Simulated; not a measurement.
The numbers below are computed, except where a source is named.
Species: the boron ion B4+. Configuration: 1s0.5 2p0.5 (fractional occupations, a model configuration). Level of theory: non-relativistic Kohn-Sham, PBE, spin-polarised, spherical densities, point nucleus; open shells are filled with parallel spins first (a radial shooting solver on a logarithmic mesh with Libxc functionals).

Radial electron density D(r) = 4 pi r^2 rho(r):

r (bohr)  D(r) (e/bohr)
0.01465         0.04837
0.01761         0.06783
0.02134         0.09591
0.02565          0.1327
0.03108          0.1844
0.03736          0.2501
0.04527          0.3389
0.05441          0.4465
0.06593          0.5836
0.07925          0.7371
0.09603          0.9139
0.1154            1.086
0.1387            1.242
0.1681            1.361
0.2021            1.406
0.2448            1.364
0.2943            1.237
0.3566            1.044
0.4286           0.8470
0.5194           0.6791
0.6243           0.5789
0.7564           0.5235
0.9093           0.4769
1.102            0.3959
1.324            0.2840
1.592            0.1667
1.929           0.07355
2.318           0.02461
2.809          0.005279
3.377         0.0007643

D(r) has 1 maximum, at r = 0.204 bohr.

Time and hardware: the run behind this took 0.05 s of wall time on one thread of Arm Neoverse N1. The host was shared with other jobs.
